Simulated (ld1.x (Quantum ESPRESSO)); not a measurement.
## Reading a pseudo-wave (neptunium (Np))

Columns: radius, all-electron u(r) and pseudo u(r) of the 6s shell (level -52.91 eV) of neptunium in the configuration [Xe] 4f14 5d10 5f3 6s2 6p6 6d2 7s2 7p0; PBEsol, scalar-relativistic, PAW scheme, ld1.x (Quantum ESPRESSO) 7.5.

| r (bohr) | all-electron | pseudo |
| --- | --- | --- |
| 0.215 | -0.3420 | -0.4082 |
| 0.430 | 0.3841 | -0.7658 |
| 0.645 | 0.3918 | -1.0314 |
| 0.860 | -0.3473 | -1.1808 |
| 1.075 | -0.8650 | -1.2101 |
| 1.290 | -1.0220 | -1.1354 |
| 1.505 | -0.9533 | -0.9871 |
| 1.720 | -0.7912 | -0.8027 |
| 1.935 | -0.6133 | -0.6172 |
| 2.150 | -0.4552 | -0.4557 |
| 2.365 | -0.3282 | -0.3282 |
| 2.580 | -0.2320 | -0.2320 |
| 2.795 | -0.1616 | -0.1616 |
| 3.010 | -0.1114 | -0.1114 |
| 3.225 | -0.0762 | -0.0762 |
| 3.440 | -0.0518 | -0.0518 |
| 3.655 | -0.0351 | -0.0351 |
| 3.870 | -0.0236 | -0.0236 |
| 4.085 | -0.0159 | -0.0159 |
| 4.300 | -0.0106 | -0.0106 |
| 4.515 | -0.0071 | -0.0071 |
| 4.730 | -0.0047 | -0.0047 |
| 4.945 | -0.0032 | -0.0032 |
| 5.160 | -0.0021 | -0.0021 |
| 5.375 | -0.0014 | -0.0014 |
| 5.590 | -0.0009 | -0.0009 |

(1) How many radial nodes do the two functions have?

(2) At about which radius was the pseudo-wave matched?

(3) Is the pseudo-wave norm-conserving?

## Answers

(1) The all-electron 6s function has n − l − 1 = 5 (the table is too coarse to show those close to the nucleus); the pseudo-wave has 0, since the states of the same l below it are removed with the core.

(2) 2.30 bohr, where the columns begin to agree (steps of 0.21 bohr).

(3) No, it belongs to a PAW set: the norm inside the radius is not constrained, and the difference is carried by the augmentation charge.

Run time: the calculation behind this took 1.4 s of wall time on one thread (processor not recorded).
